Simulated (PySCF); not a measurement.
B(F)(Cl)(OEt) (C2H5BClFO), SMILES CCOB(F)Cl.

Coordinates come from a PBE-D3(BJ)/def2-SVP optimisation. The structure was generated by enumeration, and PubChem lists no compound with its InChIKey, so it may never have been made. Other conformers were not sampled.

Vertical ionisation energy (IE) and electron affinity (EA) in eV. Rows of orbital energies are one-electron estimates. Where ΔSCF, EOM or ADC give a negative EA the extra electron is unbound and the value depends on the basis.

```csv
level,IE,EA
"−ε(HOMO), −ε(LUMO), PBE0/def2-TZVP (PySCF)",(withheld),(withheld)
"−ε(HOMO), −ε(LUMO), PBE/def2-TZVP (PySCF)",7.70,0.58
```

Problem. What belongs in the gaps? (An estimate is asked for; the answer gives what the named calculation found.)

Solution. 
- −ε(HOMO), −ε(LUMO), PBE0/def2-TZVP (PySCF), IE: 9.21
- −ε(HOMO), −ε(LUMO), PBE0/def2-TZVP (PySCF), EA: -0.46
